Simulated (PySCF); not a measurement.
# Adding and removing an electron: ZnAt

UHF-SCS-MP2; Zn def2-SVP, At def2-SVP with ECP60; scalar-relativistic core potentials (PySCF 2.14). Neutral (UHF): doublet (σ ↑), Re = 2.618 Å, ωe = 200 cm⁻¹, De = 1.14 eV.

ZnAt⁺ (RHF): singlet (closed shell), Re = 2.500 Å, ωe = 239 cm⁻¹. The energies at the minima are -2039.35241 hartree for ZnAt and -2039.07107 for ZnAt⁺.

Q: Work out the adiabatic ionisation energy, without and with harmonic zero-point energies (1 hartree = 27.2114 eV, 1 eV = 8065.5 cm⁻¹), and the change of the bond length.

A: At SCS-MP2: 0.28134 hartree = 7.656 eV between the minima; the zero-point term (239.0 − 200.0)/2 cm⁻¹ = +0.002 eV makes it 7.658 eV. Re changes by -11.8 pm against the neutral. The electron leaves a σ orbital, and the shorter bond of the ion fits an antibonding orbital, or a change in how ionic the bond is.

Correlated steps freeze 9 core orbitals. Correlated levels converge slowly with the basis: in double zeta they bind strong bonds too weakly, by up to about 1 eV, and carry superposition errors of some tenths. Spin–orbit coupling is left out, which matters for elements this heavy, above all for dissociation energies. States were picked by a PBE0 search and need not be the measured ground states.

Neutral and ion stand on different kinds of reference determinant, which adds to the error of the difference.
